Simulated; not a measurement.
Consider the substitution at a C–C bond: `C[CH2][Ga]([F])[F]` + `[OH][Cd][F]` → `C[O][Cd][F]` + `[CH3][Ga]([F])[F]`.

Isolated molecules relaxed with PBE0-D4/def2-TZVP; ΔE leaves out vibrations. CCSD(T)/CBS adds triple-zeta CCSD(T) − MP2 to the extrapolated MP2 energy (def2 sets, frozen cores). DFT in def2-TZVPP. def2 core potentials past Kr. For Cd, Ga outer-core shells are correlated without core-valence functions, which leaves a few kJ/mol of doubt a bond. Scalar relativity is left out up to krypton. Each species was taken in one conformer, which may not be the lowest.

CCSD(T)/CBS gives +13.3 kcal/mol.

Another level gave +11.8 kcal/mol. Which?
A. BLYP/def2-TZVPP
B. PBE0-D4/def2-TZVPP
C. MP2/def2-TZVPP
D. BHLYP-D4/def2-TZVPP

B. PBE0-D4 11.8, BHLYP-D4 10.8, BLYP 9.6, MP2/def2-TZVPP 13.1 kcal/mol.

Largest T1 diagnostic among the species: 0.018.

In def2-TZVPP, CCSD(T) changes the Hartree–Fock value by +2.7 kcal/mol (the triples alone add +0.1 kcal/mol) and MP2 changes it by +4.0 kcal/mol. From BLYP to BHLYP (50 % exact exchange), in def2-TZVPP and without D4, ΔE moves by +0.7 kcal/mol.

CCSD(T)/CBS has its own doubt, a few kJ/mol and more with outer-core shells, so smaller differences from it don't rank the levels.

Wall-clock times of runs on species here (4 to 10 atoms): BHLYP-D4/def2-TZVPP single point (4 runs), 1.6 to 8 s each; CCSD(T)/def2-TZVPP single point (4 runs), 13 s to 3.9 min each. They ran on 2 to 4 threads of Arm Neoverse V1 (where recorded). Some hosts were shared with other jobs. The program was a development build.
